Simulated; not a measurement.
The uranium ion U2+, configuration [Rn] 5f4 (the NIST ground configuration).

Method: scalar-relativistic Kohn-Sham, exchange-only LDA, spin-polarised, spherical densities, point nucleus; open shells are filled with parallel spins first (spin-orbit coupling, left out, can overturn this in heavy ions); computed with a radial shooting solver on a logarithmic mesh with Libxc functionals.

Energy parts (hartree):
total: -27954.8231
kinetic: 32920.7363
electron-nucleus: -70804.5618
Hartree: 10377.2344
exchange: -448.2320

Orbitals (lengths in bohr, moments of r in powers of bohr):
orbital  occ.  eigenvalue (hartree)      <r^2>
1s down     1             -4264.039  0.0002615
1s up       1             -4264.039  0.0002615
2s up       1             -797.4975   0.003909
2s down     1             -797.4971   0.003909
2p up       3             -662.3939   0.003498
2p down     3             -662.3936   0.003498
3s up       1             -201.5169    0.02505
3s down     1             -201.5056    0.02505
3p up       3             -164.0391    0.02688
3p down     3             -164.0274    0.02688
3d up       5             -131.5919    0.02237
3d down     5             -131.5826    0.02237
4s up       1             -51.50314     0.1157
4s down     1             -51.49449     0.1157
4p up       3             -39.26642     0.1353
4p down     3             -39.25845     0.1353
4d up       5             -26.98403     0.1477
4d down     5             -26.97531     0.1476
4f up       7             -13.95550     0.1475
4f down     7             -13.94309     0.1473
5s up       1             -11.67777     0.4977
5s down     1             -11.63404     0.4961
5p up       3              -7.89553     0.6362
5p down     3              -7.83787     0.6333
5d up       5              -3.93779     0.8960
5d down     5              -3.86408     0.8906
6s up       1              -2.12803      2.453
6s down     1              -2.03986      2.477
6p up       3              -1.23840      3.793
6p down     3              -1.16372      3.881
5f up       4              -0.47856      2.990
5f down     0              -0.39762      3.276

The highest occupied level is 5f up at -13.022 eV. For comparison, the ionisation energy in NIST's Atomic Spectra Database is 19.8 eV (measured). In exact Kohn-Sham theory the highest level is minus the ionisation energy, but local and semilocal functionals leave it too shallow, through self-interaction and a potential that decays too fast; potentials with the right tail come closer. Spin moment in Bohr magnetons: 4. The density falls to 0.001 e/bohr^3 at r = 3.86 bohr. Summed over all electrons, <r^2> = 58.70 bohr^2, which gives a Langevin (diamagnetic) susceptibility term of -46.5 x 10^-6 cm^3/mol.

Cost: the run behind this took 0.53 s (wall time) on one thread (processor not recorded).
